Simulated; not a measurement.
Gas-phase electronic energies from the program, PBE0-D4/def2-TZVP geometries. CCSD(T)/CBS is the MP2 limit (def2-TZVPP, def2-QZVPP) plus CCSD(T) − MP2 in def2-TZVPP, frozen cores. DFT in def2-TZVPP. Elements past krypton have def2 core potentials. For Te outer-core shells are correlated without core-valence functions, which leaves a few kJ/mol of doubt a bond. Each species was taken in one conformer, which may not be the lowest.

`CC(O)(F)F` + `NC[TeH]` → `CNC[TeH]` + `OC(F)F`  (substitution at a C–C bond)

`CC(O)(F)F`:

Cartesian coordinates in Å:
```
C -0.062 0.024 1.040
C -0.148 -0.039 -0.454
O 1.068 0.139 -1.023
F -0.678 -1.232 -0.855
F -1.023 0.897 -0.925
H 0.324 0.998 1.339
H 0.608 -0.757 1.397
H -1.055 -0.123 1.462
H 0.965 0.091 -1.982
```

`NC[TeH]`:

```xyz
8

N    -1.230   -0.312   -0.247
C     0.119   -0.277    0.251
Te    1.390    0.486   -1.331
H    -1.616    0.618   -0.343
H    -1.833   -0.854    0.359
H     0.451   -1.289    0.473
H     0.305    0.359    1.123
H     2.414    1.269   -0.285
```

`CNC[TeH]`:

Z-matrix (Å, degrees):
```
C
N 1 1.449
H 1 1.091 2 109.5
H 1 1.102 2 113.9 3 -121.6
H 1 1.093 2 109.4 3 117.8
C 2 1.435 1 112.9 3 177.8
H 2 1.012 1 111.0 3 53.6
Te 6 2.159 2 109.0 1 175.3
H 6 1.099 2 115.7 1 -64.6
H 6 1.091 2 109.3 1 58.0
H 8 1.658 6 93.8 2 135.4
```

`OC(F)F`:

Z-matrix (Å, degrees):
```
C
F 1 1.355
F 1 1.355 2 105.7
O 1 1.346 2 111.4 3 -121.2
H 1 1.091 2 109.4 3 117.7
H 4 0.966 1 108.8 2 58.9
```

```
             level  ΔE (kJ/mol)  difference from CCSD(T)/CBS
            PBE-D4         50.3                         -4.5
         revPBE-D4         47.7                         -7.1
           BLYP-D4         48.3                         -6.5
        r2SCAN0-D4         57.3                          2.5
            revPBE         49.3                         -5.5
RPA@PBE/def2-TZVPP         48.5                         -6.3
SCS-MP2/def2-TZVPP         49.7                         -5.1
CCSD(T)/def2-TZVPP         51.8                         -3.0
SCS-MP2/def2-QZVPP         51.3                         -3.5
      HF/CBS(def2)         52.8                         -2.0
       CCSD(T)/CBS         54.8                            0
```

Largest T1 diagnostic among the species: 0.012.

From BLYP to BHLYP (50 % exact exchange), in def2-TZVPP and without D4, ΔE moves by +4.4 kJ/mol. Leaving LDA and LC-ωPBE aside and taking each functional with its dispersion term where it has one, the values, not all of them listed here, spread over 11.1 kJ/mol, from revPBE-D4 to B97M-V. LDA lies +4.2 kJ/mol from PBE without D4.

CCSD(T)/CBS has its own doubt, a few kJ/mol and more with outer-core shells, so smaller differences from it don't rank the levels.

Wall-clock times of runs on species here (6 to 11 atoms): revPBE-D4/def2-TZVPP single point (4 runs), 1.2 to 2.4 s each; PBE-D4/def2-TZVPP single point (4 runs), 1.4 to 3.1 s each; PBE0-D4/def2-TZVPP single point (4 runs), 1.4 to 3.9 s each; B97M-V/def2-TZVPP single point (4 runs), 3.9 to 12 s each; PBE0-D4/def2-TZVP relaxation (4 runs), 12 to 39 s each; CCSD(T)/def2-TZVPP single point (4 runs), 18 s to 3.4 min each. They ran on 2 to 4 threads of Arm Neoverse V1 (where recorded). Some hosts were shared, so the times are rough. The program was a development build.
